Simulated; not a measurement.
Reaction (substitution at a C–Ge bond): `[CH3][GeH2][C]#N` + `C[SiH](N)N` → `C[SiH](N)NC#N` + `[CH3][GeH3]`

Program: an electronic-structure code. Geometries: PBE0-D4/def2-TZVP. ΔE: electronic, gas phase. CCSD(T)/CBS is the MP2 limit (def2-TZVPP, def2-QZVPP) plus CCSD(T) − MP2 in def2-TZVPP, frozen cores. Functionals use def2-TZVPP. For Ge outer-core shells are correlated without core-valence functions, which leaves a few kJ/mol of doubt a bond. Scalar relativity is left out up to krypton. One conformer a species, not always the lowest.

`[CH3][GeH2][C]#N`:

```xyz
9

C     0.241    1.253   -0.311
Ge    0.407   -0.671   -0.107
C    -1.180   -1.300    0.798
N    -2.135   -1.648    1.338
H    -0.646    1.490   -0.898
H     1.120    1.647   -0.822
H     0.157    1.725    0.667
H     1.587   -1.080    0.781
H     0.449   -1.415   -1.446
```

`C[SiH](N)N`:

```xyz
12

C    -0.152   -0.194   -1.560
Si    0.378    0.185    0.190
N     0.556   -1.140    1.262
N    -0.852    1.188    0.845
H    -1.124   -0.694   -1.579
H     0.576   -0.848   -2.046
H    -0.228    0.718   -2.160
H     1.753    0.771    0.139
H    -0.217   -1.742    1.494
H     1.442   -1.604    1.364
H    -1.348    1.840    0.260
H    -0.785    1.520    1.793
```

`C[SiH](N)NC#N`:

```xyz
13

C    -1.157   -0.963   -0.489
Si    0.239   -0.288    0.523
N     1.813   -0.857    0.203
N     0.274    1.440    0.176
C    -0.763    2.159   -0.237
N    -1.684    2.751   -0.609
H    -1.282   -2.030   -0.289
H    -0.969   -0.833   -1.558
H    -2.096   -0.457   -0.254
H     0.035   -0.533    1.974
H     2.294   -1.443    0.863
H     2.203   -0.922   -0.722
H     1.094    1.977    0.420
```

`[CH3][GeH3]`:

```xyz
8

C    -0.313    0.655   -0.739
Ge    0.277   -0.579    0.654
H    -0.786    0.106   -1.555
H    -1.033    1.366   -0.334
H     0.537    1.208   -1.139
H    -0.920   -1.366    1.217
H     0.941    0.192    1.809
H     1.297   -1.583    0.087
```

CCSD(T)/CBS gives +0.67 eV.

Another level gave +0.70 eV. Which?
A. PBE-D4/def2-TZVPP
B. SCS-MP2/def2-TZVPP
C. r2SCAN-D4/def2-TZVPP
D. HF/def2-TZVPP

B. SCS-MP2/def2-TZVPP 0.70, HF/def2-TZVPP 0.61, r2SCAN-D4 0.46, PBE-D4 0.40 eV.

Largest T1 diagnostic among the species: 0.012.

In def2-TZVPP, CCSD(T) changes the Hartree–Fock value by +0.06 eV (the triples alone add −0.00 eV) and MP2 changes it by +0.08 eV.

CCSD(T)/CBS has its own doubt, a few kJ/mol and more with outer-core shells, so smaller differences from it don't rank the levels.

Wall times of runs on species here (8 to 13 atoms): PBE-D4/def2-TZVPP single point (4 runs), 2.1 to 3.8 s each; PBE0-D4/def2-TZVPP single point (4 runs), 2.4 to 4.7 s each; r2SCAN-D4/def2-TZVPP single point (4 runs), 3.7 to 6 s each; MP2/def2-QZVPP single point (4 runs), 18 to 48 s each; CCSD(T)/def2-TZVPP single point (4 runs), 32 s to 8 min each; PBE0-D4/def2-TZVP vibrational analysis (3 runs), 84 s to 4.5 min each. They ran on 2 to 4 threads of Arm Neoverse V2 or Intel Xeon Platinum 8488C (where recorded). Some hosts were shared, and the program was a development build.
